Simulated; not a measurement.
Tc2+, 41 electrons, occupied as [Kr] 4d(3/2: 4, 5/2: 0) 5s1 (not the ground configuration). All-electron calculation, Dirac Kohn-Sham, relativistic LDA (MacDonald-Vosko exchange, VWN5 correlation), spin-unpolarised, spherical densities, finite nucleus; Fermi nuclear charge, rms radius 4.4112 fm. Program: a radial shooting solver on a logarithmic mesh with Libxc functionals.

Unscreened Slater integrals over Kohn-Sham orbitals (hartree). Large and small components are both included. Empty in this configuration: 4d5/2.

integral            value
F0(5s1/2,5s1/2)   0.32845
F0(5s1/2,4d3/2)   0.39087
G2(5s1/2,4d3/2)  0.076470
F0(5s1/2,4p3/2)   0.40817
G1(5s1/2,4p3/2)  0.031648
F0(5s1/2,4p1/2)   0.40943
G1(5s1/2,4p1/2)  0.030284
F0(5s1/2,4d5/2)   0.39020
G2(5s1/2,4d5/2)  0.078076
F0(4d3/2,4d3/2)   0.58281
F2(4d3/2,4d3/2)   0.29133
F0(4d3/2,4p3/2)   0.65734
F2(4d3/2,4p3/2)   0.32202
G1(4d3/2,4p3/2)   0.40294
G3(4d3/2,4p3/2)   0.24565
F0(4d3/2,4p1/2)   0.66317
G1(4d3/2,4p1/2)   0.39917
F0(4d3/2,4d5/2)   0.58016
F2(4d3/2,4d5/2)   0.28999
G2(4d3/2,4d5/2)   0.28989
G4(4d3/2,4d5/2)   0.18926
F0(4p3/2,4p3/2)   0.76877
F2(4p3/2,4p3/2)   0.40326
F0(4p3/2,4p1/2)   0.77837
G2(4p3/2,4p1/2)   0.40743
F0(4p3/2,4d5/2)   0.65350
F2(4p3/2,4d5/2)   0.31911
G1(4p3/2,4d5/2)   0.39825
G3(4p3/2,4d5/2)   0.24273
F0(4p1/2,4p1/2)   0.78845
F0(4p1/2,4d5/2)   0.65921
G3(4p1/2,4d5/2)   0.23999
F0(4d5/2,4d5/2)   0.57754
F2(4d5/2,4d5/2)   0.28871
F4(4d5/2,4d5/2)   0.18847

The calculation behind this took 0.15 s (wall time) on one thread (processor not recorded).
